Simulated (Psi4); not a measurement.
**Nuclear repulsion and electron count by hand**

System: F2OS, charge +1, doublet, geometry from GFN2-xTB (a state made from the parent by changing its charge; the spin is typed, not shown lowest). Level: BLYP/STO-3G (Psi4). Sums are taken with unrounded values, so a last digit can differ.

Coordinates (Å):

```
atom         x         y         z
----  --------  --------  --------
O1     1.41278  -0.15274  -0.32845
S2     0.17533  -0.00615   0.32891
F3    -0.66463   1.26381  -0.18763
F4    -0.90287  -1.11711  -0.10515
```

Work out the nuclear repulsion energy and the numbers of alpha and beta electrons.

In atomic units each pair adds Z_i Z_j / r_ij, with r in bohr (1 bohr = 0.529177 Å).
| pair | r (Å) | r (bohr) | Z_i Z_j | term (Eh) |
|---|---|---|---|---|
| O1-S2 | 1.4089 | 2.6624 | 128 | 48.0775 |
| O1-F3 | 2.5183 | 4.7590 | 72 | 15.1293 |
| O1-F4 | 2.5183 | 4.7590 | 72 | 15.1293 |
| S2-F3 | 1.6078 | 3.0384 | 144 | 47.3938 |
| S2-F4 | 1.6078 | 3.0384 | 144 | 47.3938 |
| F3-F4 | 2.3942 | 4.5244 | 81 | 17.9028 |
The sum is 191.0263 Eh; Psi4 gives 191.0264 Eh. The atomic numbers add up to 42, so at charge +1 there are 41 electrons; multiplicity 2 means 1 unpaired, so 21 alpha and 20 beta.
